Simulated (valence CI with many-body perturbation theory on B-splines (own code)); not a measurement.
**Bk⁷⁵⁺: one-electron terms**

Level of theory: configuration interaction combined with many-body perturbation theory (CI+MBPT): four valence electrons over a frozen Dirac-Fock core [Ar], radial functions for each j: 7 s, 7 p, 8 d, 6 f, 4 g, 1 h, with the one-electron correlation potential Σ1, the two-electron term Σ2, the three-electron term Σ3, Breit, model QED; selected CI, second order for the rest, scaled by the run's own slope (own B-spline code, finite nucleus).

The last digits are not significant, and no measured levels were compared; by estimate large intervals hold to a few tenths of a per cent, small ones and those within an open d or f shell to about a per cent. Excitations out of the core, of the other parity, are not computed and may begin above about 349 eV (a cautious bound); beyond it only levels of the ground parity were kept, without lifetimes. Only levels of the ground parity were solved; by the run's estimate the other parity begins above the list, which can be wrong where configurations are misplaced.

These are the spectroscopic orbitals of the CI (the correlating ones are not listed), shaped by the core and the other valence electrons. h is the expectation value of the core's Dirac-Fock operator, without the valence repulsion; Σ1 is computed up to l = 3 at one energy for each symmetry, that of its lowest orbital but kept below the first core excitation, so for empty shells it is not the orbital's own correlation shift; Breit and QED include the response of the core.

| Orbital | h (hartree) | Σ1 (cm⁻¹) | Breit (cm⁻¹) | QED (cm⁻¹) | ⟨r⟩ (bohr) |
| --- | --- | --- | --- | --- | --- |
| 4s1/2 | -240.19 | -9737 | 49693 | 39486 | 0.2519 |
| 5s1/2 | -147.36 | -3696 | 23561 | 19323 | 0.4109 |
| 6s1/2 | -99.531 | -1848 | 12762 | 10770 | 0.6099 |
| 4p1/2 | -235.22 | -12060 | 79081 | 6224 | 0.2452 |
| 5p1/2 | -144.9 | -4391 | 38305 | 3093 | 0.4059 |
| 6p1/2 | -98.143 | -2179 | 20717 | 1738 | 0.6068 |
| 4p3/2 | -216.24 | -10150 | 38153 | 7677 | 0.2686 |
| 5p3/2 | -135.6 | -3979 | 19094 | 3899 | 0.4351 |
| 6p3/2 | -92.907 | -2026 | 12380 | 2223 | 0.6419 |
| 3d3/2 | -385.35 | -23699 | 90007 | -4623 | 0.1177 |
| 4d3/2 | -209.96 | -12286 | 35035 | -1143 | 0.2499 |
| 5d3/2 | -132.55 | -4805 | 17247 | -472 | 0.4203 |
| 3d5/2 | -375.2 | -18671 | 48873 | 417 | 0.1226 |
| 4d5/2 | -205.95 | -10947 | 19099 | 690 | 0.2559 |
| 5d5/2 | -130.52 | -4175 | 9374 | 431 | 0.4276 |
| 4f5/2 | -200.57 | -30360 | 6913 | -1366 | 0.2241 |
| 5f5/2 | -128.02 | -11577 | 3036 | -642 | 0.3984 |
| 4f7/2 | -199 | -20888 | 1671 | -430 | 0.2270 |
| 5f7/2 | -127.19 | -8066 | 943 | -166 | 0.4018 |
| 5g7/2 | -125.74 |  | 678 | -227 | 0.3560 |
| 5g9/2 | -125.31 |  | 30.5 | 17.5 | 0.3579 |

Among the shells of the start configuration 3d4, Σ1 is largest in size for 3d3/2, where it is 0.028 % of h.

Lowest root of each symmetry, sizes in configuration state functions:

```tsv
J	Parity	Roots	Reference	Variational	Second order	Change by selected CI (cm⁻¹)	Change by second order (cm⁻¹)
0	even	4	37	4253	6748	-15611	-1
1	even	3	93	10428	1608	-13119	-1
2	even	6	133	16021	1619	-15281	-1
3	even	4	136	16586	3049	-15330	-2
4	even	5	121	16798	2198	-14055	-1
5	even	2	88	13146	2693	-12178	-4
6	even	2	56	10483	1473	-12175	-2
```

Cost: the run behind this needed 20 s on one thread of Intel Xeon at 2.3 GHz. The host was shared with other jobs, which can slow a run.
